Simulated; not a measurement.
Species: Po4+. Configuration: [Hg].

Method: scalar-relativistic Kohn-Sham, SCAN, spin-unpolarised, spherical densities, finite nucleus; meta-GGA in the generalised Kohn-Sham scheme; Fermi nuclear charge, rms radius 5.5628 fm; computed with a radial shooting solver on a logarithmic mesh with Libxc functionals.

Energy parts (hartree):
| part | energy |
|---|---|
| total | -22185.6570 |
| kinetic | 25237.2359 |
| electron-nucleus | -55386.4506 |
| Hartree | 8366.6734 |
| exchange-correlation | -403.1156 |

Orbitals (lengths in bohr, moments of r in powers of bohr; <r^-3> diverges for s and p1/2; r(max) is where P^2 peaks):
orbital,occ.,eigenvalue (hartree),<r^2>,<r>,r(max),<r^-3>
1s,2,-3430.946,0.0003356,0.01554,0.009479,-
2s,2,-621.6374,0.005071,0.06536,0.05521,-
2p,6,-530.4893,0.004358,0.05967,0.04622,32590
3s,2,-152.5322,0.03253,0.1686,0.1556,-
3p,6,-126.4477,0.03393,0.1710,0.1563,7637
3d,10,-100.5558,0.02818,0.1552,0.1277,910.1
4s,2,-36.89367,0.1543,0.3699,0.3496,-
4p,6,-28.31133,0.1771,0.3949,0.3694,1902
4d,10,-18.57735,0.1977,0.4141,0.3748,202.5
4f,14,-7.93467,0.2190,0.4290,0.3351,42.10
5s,2,-7.92701,0.7360,0.8111,0.7531,-
5p,6,-5.48835,0.9507,0.9194,0.8404,372.0
5d,10,-2.72772,1.527,1.154,0.9909,28.30
6s,2,-1.99109,3.949,1.885,1.727,-

The highest occupied level is 6s at -54.180 eV. The density falls to 0.001 e/bohr^3 at r = 3.27 bohr.

Empty levels of this run are not shown, since the potential may be unsettled where no density lies.

Cost: the run behind this took 0.12 s on one thread (processor not recorded).
